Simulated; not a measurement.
Values are calculated unless marked as measured or tabulated.
Removal energies from the roentgenium ion Rg2+, [Rn] 5f14 6d8 7s1, by Delta-SCF beside the eigenvalue of the level emptied. Code: a radial shooting solver on a logarithmic mesh with Libxc functionals. Model: scalar-relativistic Kohn-Sham, PBE, spin-polarised, spherical densities, finite nucleus; Fermi nuclear charge, rms radius of each element as measured or else 0.836 A^(1/3) + 0.57 fm. Open shells are filled with parallel spins first.

6d: final configuration [Rn] 5f14 6d7 7s1; Delta-SCF (eV) 31.866; -eigenvalue (eV) 26.211
7s: final configuration [Rn] 5f14 6d8; Delta-SCF (eV) 31.983; -eigenvalue (eV) 27.451
6p: final configuration [Hg] 5f14 6p5 6d8 7s1; Delta-SCF (eV) 84.908; -eigenvalue (eV) 77.974
5f: final configuration [Rn] 5f13 6d8 7s1; Delta-SCF (eV) 95.678; -eigenvalue (eV) 85.826

Run times: 5 timed runs behind this took 0.37 to 0.41 s of wall time each (median 0.39 s), on one thread (processor not recorded).
